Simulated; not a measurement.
## Energy profile

The step: CH₆ClNSi ([CH3][NH][SiH2][Cl]) → CH₅N ([CH3][NH2]) + SiHCl ([SiH][Cl]) (still joined by a long Si–N bond); bonds formed: N2–H4; bonds broken: Si1–H4; bonds weakened to dative contacts: Si1–N2 (atoms numbered as in the saddle structure below).

```
10
angstrom
Si -0.8996 1.3235 0.0733
N 0.1282 -0.0527 -0.6059
C 0.4052 -1.2019 0.2374
H -1.2535 -0.0480 -0.7036
H -0.5556 2.3789 -0.9284
Cl -0.0295 2.0055 1.8477
H 0.8214 0.0914 -1.3337
H 1.2687 -1.0260 0.8838
H -0.4615 -1.3691 0.8868
H 0.5760 -2.1018 -0.3572
```

Electronic energies by CCSD(T) at an estimated basis limit (MP2 extrapolated from triple and quadruple zeta, plus CCSD(T) − MP2 in triple zeta), on PBE0-D4/def2-TZVP structures; CH6ClNSi, singlet; no counterpoise correction. Program: an electronic-structure code. Basis: def2-TZVPP and def2-QZVPP. Cores are frozen in the correlated methods. Extrapolation: Hartree–Fock as exp(−7.88 √X), correlation as X^−2.97.

Task: Give the profile in kJ/mol, counted from the start structure. (Judge from chemistry; the value comes from the calculation.)

Result: Computed:
```csv
point,kJ/mol
start structure,0.0
saddle,301.6
end structure,131.7
"separated: SiHCl (linked as [SiH][Cl]; Si1, H5, Cl6; singlet) + CH5N (linked as [CH3][NH2]; N2, C3, H4, H7, H8, H9, H10; singlet)",263.6
```

The T1 diagnostic stays at or below 0.014. The restricted Hartree–Fock reference is unstable towards an unrestricted one at one or more of these structures.

Losses and insertions of silylenes and their heavier kin drive the gas-phase chemistry of silicon and germanium vapour deposition.

For scale, one of the runs: CCSD(T)/def2-TZVPP, 230 basis functions, launched by `dft run in.yaml --threads 4 --pin off --events-out ev --progress --plain --max-ram 9574MiB`. Time: 21 s of wall clock on 4 CPU threads of an AMD EPYC 9R45; the host was shared. Peak host memory: 3.8 GiB.
